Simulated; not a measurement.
Reactions of C₂H₆F₂Ge (`C[C](F)(F)[GeH3]`).

Calculated with an electronic-structure code (gas phase, PBE0-D4/def2-TZVP geometries, no zero-point term in ΔE). CBS: MP2 limit from def2 TZ/QZ plus the TZ coupled-cluster correction, frozen cores. This one scheme is used for every species. DFT in def2-TZVPP. For Ge, Se outer-core shells are correlated without core-valence functions, which leaves a few kJ/mol of doubt a bond. Scalar relativity is left out up to krypton. One conformer a species, not always the lowest.

```
                                                                             reaction  CCSD(T)/CBS(def2) (kJ/mol)
                              `C[C](F)(F)[GeH3]` + `BNC` → `B[N](C)[GeH3]` + `CC(F)F`                         -39
`C[C](F)(F)[GeH3]` + `Cl[Si](Cl)(Cl)[SeH]` → `Cl[Si](Cl)(Cl)[GeH3]` + `CC(F)(F)[SeH]`                           ?
                       `C[C](F)(F)[GeH3]` + `N[SiH2]N` → `N[SiH](N)[GeH3]` + `CC(F)F`                         -50
                                   `C[C](F)(F)[GeH3]` + H₂Se → `CC(F)(F)[SeH]` + GeH₄                          14
```

Task: Fill in the missing values. (Estimate.)

Result: Computed: `C[C](F)(F)[GeH3]` + `Cl[Si](Cl)(Cl)[SeH]` → `Cl[Si](Cl)(Cl)[GeH3]` + `CC(F)(F)[SeH]`: +56.2 kJ/mol.

Largest T1 diagnostic: 0.013, for `B[N](C)[GeH3]`.

Wall times of runs on species here: PBE0-D4/def2-TZVP vibrational analysis (9 runs), 4.5 s to 3.2 min each. They ran on 2 to 4 threads of various AMD EPYC, Arm Neoverse and Intel Xeon processors (where recorded), plus one NVIDIA H100 GPU for one of the runs. Some shared hosts and GPUs; development build.
